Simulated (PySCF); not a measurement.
Intended: C2H2N (SMILES [CH2]C#N), doublet (typed; the unrestricted solution is spin-contaminated), geometry from GFN2-xTB, HF/3-21G (PySCF).

The PySCF input:
```python
from pyscf import gto, scf

mol = gto.M(
    atom='''
C     0.00333613   -0.16861170   -1.16204150
C    -0.00051194    0.02587429    0.17832093
N    -0.00381510    0.19281948
H     0.93232340   -0.24906440   -1.69689616
H    -0.92256280   -0.24424744   -1.70292033
''',
    basis='3-21g',
    spin=1,
    verbose=4,
)

mf = scf.UHF(mol)
mf.kernel()
```

Output, abridged:

```
Traceback (most recent call last):
  File "input.py", line 3, in <module>
  File "site-packages/pyscf/gto/mole.py", line 119, in M
  File "site-packages/pyscf/gto/mole.py", line 2558, in build
  File "site-packages/pyscf/gto/mole.py", line 394, in format_atom
  File "site-packages/pyscf/gto/mole.py", line 394, in <listcomp>
  File "site-packages/pyscf/gto/mole.py", line 372, in str2atm
ValueError: Coordinates error in N    -0.00381510    0.19281948
```

### Question
Diagnose this run.

### Answer
The z coordinate of atom 3 was lost. The program stops before any SCF cycle: `ValueError: Coordinates error in N    -0.00381510    0.19281948`. Mend: give three coordinates.
```diff
-N    -0.00381510    0.19281948
+N    -0.00381510    0.19281948    1.32887713
```
The mended run converges to -130.57509 Eh.
